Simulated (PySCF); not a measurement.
# MP2, SCS-MP2 and SOS-MP2 from spin components

System: CH7Si2, charge +1, singlet, at a GFN2-xTB geometry (a state made from the parent by changing its charge). Level: MP2/STO-3G in PySCF. Sums are taken with unrounded values, so a last digit can differ.

PySCF was given this input:
```python
from pyscf import gto, scf, mp

mol = gto.M(
    atom='''
Si    1.622800    0.326181   -0.176232
C     0.090409   -0.652429   -0.483989
Si   -1.586038   -0.010797    0.389954
H     2.511824    0.059703    0.946613
H     2.004163    1.466403   -0.998794
H    -0.132606   -0.691937   -1.553847
H     0.220634   -1.685346   -0.149059
H    -2.602477   -0.974977   -0.008188
H    -1.782920    1.334345   -0.141180
H    -1.275745   -0.008982    1.816285
''',
    basis='sto-3g',
    charge=1,
    spin=0,
    verbose=3,
)

mf = scf.RHF(mol)
mf.kernel()

pt = mp.MP2(mf)
pt.kernel()
print('E(MP2) = %.10f' % pt.e_tot)
```

It gave an SCF energy of -612.489839 Eh, a same-spin correlation energy of -0.015166 Eh and an opposite-spin one of -0.126467 Eh.

Question: Work out the MP2, SCS-MP2 (6/5 and 1/3) and SOS-MP2 (1.3 and 0) correlation and total energies.

Answer: MP2: -0.126467 + (-0.015166) = -0.141633 Eh, total -612.631471 Eh, as the program printed. SCS-MP2: 1.2 × (-0.126467) + (-0.015166)/3 = -0.156815 Eh, total -612.646654 Eh. SOS-MP2: 1.3 × (-0.126467) = -0.164407 Eh, total -612.654245 Eh. Opposite spins carry 89 % of the MP2 correlation; same-spin pairs are already kept apart by exchange.
